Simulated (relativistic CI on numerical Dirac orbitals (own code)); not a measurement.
Sg¹⁵⁺: computed level list

Calculated at this level of theory: Dirac-Coulomb-Breit CI, KLI orbitals optimised for each configuration, model QED, unscaled Slater integrals (own radial code, finite nucleus).

Configuration list (outside the closed core [Xe] 4f14 5d10): 5f5 6s2 6p6, 5f7 6s2 6p4, 5f6 6s 6p6, 5f7 6s 6p5, 5f4 6s2 6p6 7s, 5f3 6s2 6p6 7s2, 5f4 6s2 6p6 8s. Levels of other configurations are missing.

```csv
No.,Configuration,Term,J,E (eV),%,Next component (%),Lifetime (s)
41,5f7(6P°) 6p4(3P),6D°,5/2,8.9466,16,13 6F°,3.47e-03
42,5f7(4G°) 6p4(3P),6H°,15/2,9.1273,17,15 6I°,2.80e-02
43,5f7(4G°) 6p4(3P),6G°,13/2,9.2229,18,16 4H°,1.24e-02
44,5f7(6I°) 6p4(3P),4I°,9/2,9.2753,9,9 4F°,7.65e-04
45,5f7(6D°) 6p4(1D),6G°,11/2,9.3455,13,12 6F°,3.55e-03
46,5f7(4F°) 6p4(3P),6D°,1/2,9.4151,26,24 4D°,6.93e-03
47,5f7(4H°) 6p4(3P),4I°,15/2,9.4740,18,16 6H°,2.67e-02
48,5f7 6s2 6p4,4H°,13/2,9.4872,15,14 2I°,1.49e-02
49,5f7(6P°) 6p4(3P),6D°,3/2,9.5152,16,16 6P°,2.30e-03
50,5f7(4G°) 6p4(3P),6G°,11/2,9.5989,16,13 4G°,6.63e-03
51,5f7(4H°) 6p4(3P),6G°,7/2,9.6187,10,9 6F°,9.09e-04
52,5f7(4D°) 6p4(1D),4F°,9/2,9.6237,13,13 6F°,1.59e-03
53,5f7 6s2 6p4,4G°,9/2,9.7181,10,10 6F°,7.93e-04
54,5f7(4F°) 6p4(3P),6G°,13/2,9.8015,17,15 4H°,3.06e-03
55,5f7(6D°) 6p4(3P),8P°,5/2,9.9039,18,18 6P°,1.87e-03
56,5f7 6s2 6p4,4G°,11/2,9.9593,14,12 4I°,9.19e-03
57,5f7(4K°) 6p4(3P),4K°,17/2,9.9783,24,20 6I°,1.44e-01
58,5f7(4F°) 6p4(3P),6D°,3/2,9.9788,15,14 6F°,1.81e-03
59,5f7 6s2 6p4,4F°,7/2,9.9812,13,11 4G°,1.05e-03
60,5f7 6s2 6p4,6P°,5/2,9.9921,12,12 6F°,6.70e-04
61,5f7(4H°) 6p4(3P),6I°,17/2,10.1410,22,17 8I°,2.02e-02
62,5f7(4D°) 6p4(3P),6D°,7/2,10.1804,18,12 8D°,1.40e-03
63,5f7 6s2 6p4,4H°,13/2,10.2649,14,14 4I°,6.45e-03
64,5f7 6s2 6p4,4I°,15/2,10.3476,17,12 6H°,8.68e-03
65,5f7(4H°) 6p4(1S),4H°,9/2,10.4028,14,10 4I°,4.97e-03
66,5f7 6s2 6p4,4H°,13/2,10.5856,17,15 6H°,1.07e-02
67,5f7(4G°) 6p4(3P),6G°,11/2,10.6740,13,11 4H°,2.28e-03
68,5f7(4F°) 6p4(3P),4D°,5/2,10.6804,16,11 4F°,1.08e-03
69,5f7(6P°) 6p4(1D),6F°,9/2,10.6844,10,10 8D°,5.00e-04
70,5f7(4H°) 6p4(3P),4H°,7/2,10.6893,16,10 2G°,2.01e-03
71,5f7(6I°) 6p4(3P),8K°,21/2,10.7565,19,13 2N°,1.52e-03
72,5f7(6P°) 6p4(3P),4D°,5/2,10.8044,12,11 4F°,8.04e-04
73,5f7 6s2 6p4,4F°,3/2,10.8165,13,12 4P°,1.53e-03
74,5f7(2H°) 6p4(3P),4I°,15/2,10.8451,19,19 6H°,2.82e-03
75,5f7(6D°) 6p4(1D),6F°,11/2,10.8847,16,12 8D°,8.46e-04
76,5f7(6D°) 6p4(3P),8F°,7/2,10.9696,10,10 6F°,6.04e-04
77,5f7(4G°) 6p4(3P),6F°,3/2,10.9891,22,13 4D°,1.15e-03
78,5f7(6I°) 6p4(1D),6I°,13/2,10.9922,15,12 4I°,5.52e-03
79,5f7 6s2 6p4,4H°,9/2,11.0173,13,12 4I°,2.39e-03
80,5f7(2I°) 6p4(3P),4K°,17/2,11.0225,18,18 6I°,2.36e-03
81,5f7(2F°) 6p4(3P),4F°,7/2,11.0955,14,11 6F°,1.52e-03
82,5f7(4F°) 6p4(3P),6D°,1/2,11.1204,31,20 4P°,2.38e-03
83,5f7 6s2 6p4,4F°,5/2,11.1286,15,12 8H°,1.03e-03
84,5f7(6I°) 6p4(3P),4H°,11/2,11.1721,18,11 4I°,3.68e-03
85,5f7(6G°) 6p4(3P),6H°,15/2,11.2646,18,14 4I°,6.86e-03
```

Energies count from the lowest computed level; ° marks odd parity; lifetimes are radiative, by E1, M1, E2, M2 decay to levels of this space only. Percentages are summed over parent terms; the parents shown are those of the largest component, closed shells are left out there.

The mean weight of the leading LS term, summed over parents, in these 45 levels is 16 %, and that of the leading jj configuration (from the same eigenvectors) 57 %, so jj coupling describes them better and the LS labels are nominal.

At this charge energies of transitions that change n are usually good to better than 1 %, and those within a shell (Δn = 0) to a few per cent. Terms inside the open d or f shell come out 10 to 20 % too wide with unscaled integrals. Levels and lines within the n = 5 or 6 shells can be off by up to 10 % or somewhat more, and those that change n by about 2 %, since core polarisation is missing. The computed lowest level isn't the tabulated ground level, which NIST ASD gives as 5f5 6H°5/2.

LS names give the leading component of a level, which can be under half, so a name can repeat, a term be missing and a line seem to break the LS rules.

Timing: the run behind this needed 31 s on one thread (processor not recorded).
